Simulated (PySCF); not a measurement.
Labels have come off several samples. The candidates:

A. SMILES [SiH2](/C(OCC)=C\[SiH3])CCl
B. `c1c(P(C)C)c(F)ccc1`
C. `CCn1nncc1OC`

Spectrum 1. 1H NMR (500 MHz, computed): δ 5.14 (q, 1H), 4.47 (t, 2H), 4.34 (d, 3H), 3.80 (q, 2H), 3.12 (t, 2H), 1.43 (t, 3H). 13C{1H} NMR (computed): δ 177.6 (C), 100.1 (CH), 64.3 (CH2), 31.5 (CH2), 17.0 (CH3).

Spectrum 2. 1H NMR (500 MHz, computed): δ 6.98 (s, 1H), 4.29 (q, 2H), 4.06 (s, 3H), 1.36 (t, 3H). 13C{1H} NMR (computed): δ 161.1 (C), 114.4 (CH), 59.1 (CH3), 42.7 (CH2), 18.8 (CH3).

Spectrum 3. 1H NMR (500 MHz, computed): δ 7.55 (m, 1H), 7.41 (m, 1H), 7.41 (m, 1H), 7.27 (m, 1H), 1.31 (m, 6H). 13C{1H} NMR (computed): δ 173.4 (C), 139.7 (C), 134.5 (CH), 133.6 (CH), 129.4 (CH), 119.9 (CH), 16.5 (CH3).

Method: GIAO PBE0/pcSseg-1 shieldings, geometry: GFN2-xTB, in PySCF (no solvent, a single conformation, non-relativistic, rapidly exchanging positions averaged).

Chemical shifts δ = σref − σ; TMS for 1H (σref 31.72), 13C (σref 186.93), all at this level. Splittings of carbon signals by F and P are missing where no couplings were computed. Where no couplings were computed, multiplicities follow the n + 1 count of equivalent neighbours, and m marks all less simple cases (inequivalent or close neighbours, rings, F or P nearby). Shifts are as computed. Against solution values, carbons near 30 ppm lie about +3 ppm off and those near 130 ppm about +5 ppm; carbons on Cl a further +6 ppm. Of 1211 compounds with measured shifts, 218 miss one by over three times the rms of a fit or turn the order of signals round; such compounds aren't used in these exercises. Carbons bonded to Cl come out too deshielded.

**Question.** Which spectrum belongs to which compound?

**Answer.** 1–A, 2–C, 3–B.

- Spectrum 1 (A): 5 13C signals; δC 177.6 is an alkene carbon bearing oxygen; δC 100.1 is a β carbon of an enol-ether or enamine type C=C.
- Spectrum 2 (C): 5 13C signals; δC 161.1 is an aromatic carbon bearing oxygen; δC 114.4 is an aromatic CH next to a ring nitrogen.
- Spectrum 3 (B): 7 13C signals; δC 173.4 is an aromatic carbon bearing fluorine; δC 134.5 is an aromatic CH.

Time and hardware: 3 timed runs behind this (PBE0/pcSseg-1 NMR shielding; inputs of 18 to 22 atoms) took 31 s to 1.9 min of wall time each, on one thread of Arm Neoverse N1 or Arm Neoverse V2 (where recorded). Some hosts were shared with other jobs.
